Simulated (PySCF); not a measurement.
# Structure and vertical S1–T1 gap

Method used: TDA CAM-B3LYP/def2-SVPD excited states, vertical, gas phase in PySCF. Geometry: GFN2-xTB.

Each molecule in one low-energy conformer.

Scalar relativity is left out, which matters for the atoms heavier than Zn.

(1) How does the vertical S1–T1 gap change along this series?
- O=c1cccc([SiH3])cc1 (H replaced by SiH3)
- O=c1cccc(Br)cc1 (H replaced by Br)
- O=c1cccc(O)cc1 (H replaced by OH)

## Answers

(1) 
```tsv
molecule	S1 (eV)	S1 from	f(S1)	T1 (eV)	T1 from	S1 − T1 (eV)	S0–T1 spin-orbit coupling (cm⁻¹)	S1–T1 spin-orbit coupling (cm⁻¹)
O=c1cccc([SiH3])cc1	3.95	HOMO−1→LUMO+1	0.000	2.42	HOMO→LUMO	1.53	0.24	5.53
O=c1cccc(Br)cc1	3.96	HOMO−1→LUMO+1	0.000	2.32	HOMO→LUMO	1.64	0.52	1.55
O=c1cccc(O)cc1	3.92	HOMO−1→LUMO+1 / HOMO−1→LUMO	0.000	2.26	HOMO→LUMO	1.66	0.01	11.15
```
The vertical S1–T1 gap is lowest for O=c1cccc([SiH3])cc1 and highest for O=c1cccc(O)cc1.

Run times: 3 timed runs behind this (inputs of 14 to 17 atoms) took 53 s to 2 min of wall time each, on one thread of various Arm Neoverse processors. The hosts were shared with other jobs, which can slow a run.
